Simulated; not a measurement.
A set of 12 reactions (isomerisation), with CCSD(T)/CBS values in kJ/mol:

```tsv
reaction	ΔE
`CCC(O)CC` → `COC(C)(C)C`	34.0
`[CH3][AlH][C]#N` → `N=[C]1[CH2][AlH]1`	277.4
`FC([SiH3])[SiH2]Cl` → `F[SiH](Cl)C[SiH3]`	-286.5
`C[SiH2]O[SiH3]` → `C[SiH2][SiH2]O`	122.1
`N=CBCCF` → `BN/C(C)=C\F`	-127.9
`OCC(F)[SiH3]` → `C[SiH](O)CF`	-212.4
`CSB(O)Cl` → `SCOBCl`	153.3
`FC([SiH3])[SiH2]Cl` → `C[SiH2][SiH](F)Cl`	-263.9
`OC1=CB1` → `BC=C=O`	-76.3
`CC1C=CS1` → `C#CCCS`	56.2
`CNC(N)=O` → `NC1NCO1`	189.8
`FC1COC1` → `OC1(F)CC1`	-40.3
```

Isolated molecules relaxed with PBE0-D4/def2-TZVP; ΔE leaves out vibrations. CBS: MP2 limit from def2 TZ/QZ plus the TZ coupled-cluster correction, frozen cores. This one scheme is used for every species. DFT in def2-TZVPP. B3LYP here is the variant with VWN-RPA as its local correlation; programs differ in this. Each species was taken in one conformer, which may not be the lowest.

Question: Give the mean, mean absolute and largest difference (level minus CCSD(T)/CBS, kJ/mol) for: r2SCAN-D4, ωB97M-V, B2PLYP, r2SCAN, PBE0, B3LYP, MP2/def2-TZVPP, SCS-MP2/def2-TZVPP, CCSD/def2-TZVPP, HF/def2-QZVPP, MP2/def2-QZVPP, HF/CBS(def2), MP2/CBS(def2), CCSD/CBS(def2). (An estimate is asked.)

Answer: Computed: 
```
             level  mean  mean absolute  largest
         r2SCAN-D4  -2.2            9.3    -28.4
           ωB97M-V   1.2            3.7     10.5
            B2PLYP   0.2            5.1     16.3
            r2SCAN  -2.1            9.2    -28.1
              PBE0  -0.5           10.7    -34.7
             B3LYP   0.3            7.9     20.6
    MP2/def2-TZVPP  -0.7            5.9     12.7
SCS-MP2/def2-TZVPP   1.7            6.0     22.2
   CCSD/def2-TZVPP   1.3            4.3     13.5
     HF/def2-QZVPP   5.6           15.5     49.2
    MP2/def2-QZVPP  -1.2            6.6    -13.4
      HF/CBS(def2)   5.6           15.6     49.1
     MP2/CBS(def2)  -1.3            6.9    -13.8
    CCSD/CBS(def2)   0.7            2.6      7.4
```

The largest T1 diagnostic in the set is 0.017, for `BC=C=O` (customary mark 0.02).

CCSD(T)/CBS is a level of theory with its own doubt, and the functionals carry their triple-zeta basis error, so these figures describe this set and don't rank the functionals.

Wall-clock times of runs on species here (7 to 18 atoms): PBE0-D4/def2-TZVPP single point (23 runs), 1.4 to 6.5 s each on 2 to 4 threads, plus one NVIDIA H100 GPU for 2 of the runs; wB97M-V/def2-TZVPP single point (23 runs), 5.5 to 23 s each on 2 to 4 threads, plus one NVIDIA H100 GPU for 2 of the runs; MP2/def2-QZVPP single point (21 runs), 6 to 48 s each on 2 to 4 threads, plus one NVIDIA H100 GPU for 2 of the runs; PBE0-D4/def2-TZVP vibrational analysis (9 runs), 47 s to 6.1 min each on 2 to 4 threads. They ran on various AMD EPYC, Arm Neoverse and Intel Xeon processors (where recorded). Some hosts and some GPUs were shared, so the times are rough. The program was a development build.
